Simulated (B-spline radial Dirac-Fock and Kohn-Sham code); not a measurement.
## M5 emission of Pa

System: the free protactinium atom, configuration [Rn] 5f2 6d1 7s2.

Model: independent-particle radiative and Coulomb Auger rates from relativistic LDA hole-state orbitals, with Dirac-Fock energies. Program: a B-spline atomic structure program.

```
       line  multipole  energy (eV)  width (meV)  share (%)
Mζ1 (M5-N3)         E1       2431.1         4.27       2.77
Mα2 (M5-N6)         E1       3075.6         7.15       4.63
Mα1 (M5-N7)         E1       3085.6          140       90.7
      M5-O3         E1       3245.0        0.975      0.632
      M5-P3         E1       3424.0        0.163      0.105
      M5-O6         E1       3442.9       0.0839     0.0543
      M5-O7         E1       3443.5         1.62       1.05
```

The listed lines hold 100.0 % of the radiative rate. The radiative width is 0.154 eV in the length form and 0.155 eV in the velocity form; the two differ because the transition energies are not eigenvalue differences of the potential that gave the orbitals.

Values without a named source are computed, but for edge energies of neutral atoms, which are taken from tables.
